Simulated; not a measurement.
All-electron atom: U2+ in [Xe] 4f14 5d10 5f3 6s(up 1, down 0) 6p6 7s2 (not the ground configuration).

All-electron calculation, scalar-relativistic Kohn-Sham, PBE, spin-polarised, spherical densities, finite nucleus; open shells are filled with parallel spins first (spin-orbit coupling, left out, can overturn this in heavy ions); Fermi nuclear charge, rms radius 5.8571 fm. Program: a radial shooting solver on a logarithmic mesh with Libxc functionals.

Energy parts (eV):
part                       energy
total                  -760804.38
kinetic                 893456.79
electron-nucleus      -1922893.34
Hartree                 281448.53
exchange-correlation    -12816.37

Orbitals (lengths in bohr, moments of r in powers of bohr; r(max) is where P^2 peaks):
orbital  occ.  eigenvalue (eV)       <r^4>    r(max)   <1/r>
1s up       1        -115940.6   1.961e-07  0.008131   122.5
1s down     1        -115940.5   1.961e-07  0.008131   122.5
2s up       1        -21697.87  0.00002685   0.04832   28.89
2s down     1        -21697.83  0.00002685   0.04832   28.89
2p up       3        -18044.33  0.00002441   0.04127   24.15
2p down     3        -18044.29  0.00002441   0.04127   24.15
3s up       1        -5494.299   0.0009469    0.1367   10.65
3s down     1        -5493.974   0.0009469    0.1367   10.66
3p up       3        -4479.346    0.001128    0.1395   9.319
3p down     3        -4479.010    0.001128    0.1395   9.320
3d up       5        -3595.251   0.0008712    0.1140   8.647
3d down     5        -3594.984   0.0008711    0.1140   8.647
4s up       1        -1415.434     0.01915    0.3045   4.650
4s down     1        -1415.181     0.01915    0.3045   4.649
4p up       3        -1083.637     0.02658    0.3254   4.093
4p down     3        -1083.409     0.02657    0.3254   4.093
4d up       5        -748.5866     0.03345    0.3285   3.697
4d down     5        -748.3364     0.03343    0.3285   3.697
4f up       7        -393.4866     0.03875    0.2855   3.353
4f down     7        -393.1318     0.03866    0.2855   3.353
5s up       1        -330.6651      0.3480    0.6336   2.093
5s down     1        -329.5739      0.3453    0.6331   2.097
5p up       3        -228.2904      0.5742    0.7040   1.806
5p down     3        -226.8291      0.5676    0.7032   1.811
5d up       5        -120.1969       1.182    0.7971   1.496
5d down     5        -118.2099       1.163    0.7948   1.504
5f up       3         -23.6649       9.468     1.051  0.9661
5f down     0         -21.2504       10.91     1.044  0.9572
6s up       1         -68.2447       7.726     1.342  0.9099
6s down     0         -65.5281       8.015     1.344  0.9032
6p up       3         -42.5128       16.95     1.584  0.7402
6p down     3         -40.3802       18.26     1.598  0.7263
7s up       1         -17.4367       208.3     3.048  0.3825
7s down     1         -17.0306       222.1     3.099  0.3761

The highest occupied level is 7s down at -17.031 eV. The configuration is held as typed, so some empty levels lie below it. The electron density at the nucleus is 6.765e+06 e/bohr^3 (large components only). The spin density at the nucleus is 1440 e/bohr^3 (1s 4, 2s 1, 3s -6, 4s 6, 5s -29, 6s 1454, 7s 9). The density falls to 0.001 e/bohr^3 at r = 4.70 bohr. Summed over all electrons, <r^2> = 73.19 bohr^2, which gives a Langevin (diamagnetic) susceptibility term of -58 x 10^-6 cm^3/mol.

Cost: the run behind this took 0.41 s on one thread (processor not recorded).
